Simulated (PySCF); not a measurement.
Calculated NMR data

A single conformation, equivalent nuclei averaged, non-relativistic, isolated molecule. GIAO PBE0/pcSseg-1 shieldings; geometry from GFN2-xTB; PySCF 2.14.0 with density-fitted response routines.

References, each an isolated molecule treated in the same way: ¹H, ¹³C vs TMS. Splittings of carbon signals by F and P are missing where no couplings were computed. Where no couplings were computed, multiplicities follow the n + 1 count of equivalent neighbours, and m marks all less simple cases (inequivalent or close neighbours, rings, F or P nearby). Shifts are as computed. Against solution values, carbons near 30 ppm lie about +3 ppm off and those near 130 ppm about +5 ppm. Of 1211 compounds with measured shifts, 218 miss one by over three times the rms of a fit or turn the order of signals round; such compounds aren't used in these exercises. OH and NH positions are gas-phase values without hydrogen bonding to other molecules.

**1.** `[SiH2](C)[Si@H](F)c1ccccn1`, C6H10FNSi2. ¹H NMR (500 MHz, computed): δ 9.02 (d, 1H), 8.07 (m, 1H), 7.99 (m, 1H), 7.41 (m, 1H), 6.01 (m, 1H), 4.10 (m, 1H), 3.99 (m, 1H), 0.51 (m, 3H). ¹³C{¹H} NMR (computed): δ 172.7, 155.0, 140.5, 135.9, 128.5, -10.0.

**2.** `Cc1cc(F)c(C)nn1`, C6H7FN2. ¹H NMR (500 MHz, computed): δ 7.01 (m, 1H), 2.94 (s, 3H), 2.94 (s, 3H). ¹³C{¹H} NMR (computed): δ 171.9, 163.8, 153.0, 115.6, 24.7, 19.9.

**3.** SMILES CN=P(C)(C)C(C)C, C6H16NP. ¹H NMR (500 MHz, computed): δ 3.12 (m, 3H), 1.24 (m, 6H), 1.24 (m, 1H), 1.22 (m, 6H). ¹³C{¹H} NMR (computed): δ 35.0 (CH), 33.8 (CH3), 17.2 (CH3), 16.8 (CH3).

**4.** SMILES C(C(F)(F)F)C1=CN=CN1, C5H5F3N2. ¹H NMR (500 MHz, computed): δ 8.61 (br s, 1H), 7.46 (m, 1H), 7.28 (m, 1H), 3.44 (m, 2H). ¹³C{¹H} NMR (computed): δ 138.4, 135.8, 134.7, 122.6, 35.5.

Time and hardware: 4 timed runs behind this (PBE0/pcSseg-1 NMR shielding; inputs of 15 to 24 atoms) needed 31 s to 1.9 min of wall time each, on one thread of various Arm Neoverse processors (where recorded). Some hosts were shared with other jobs, which can slow a run.
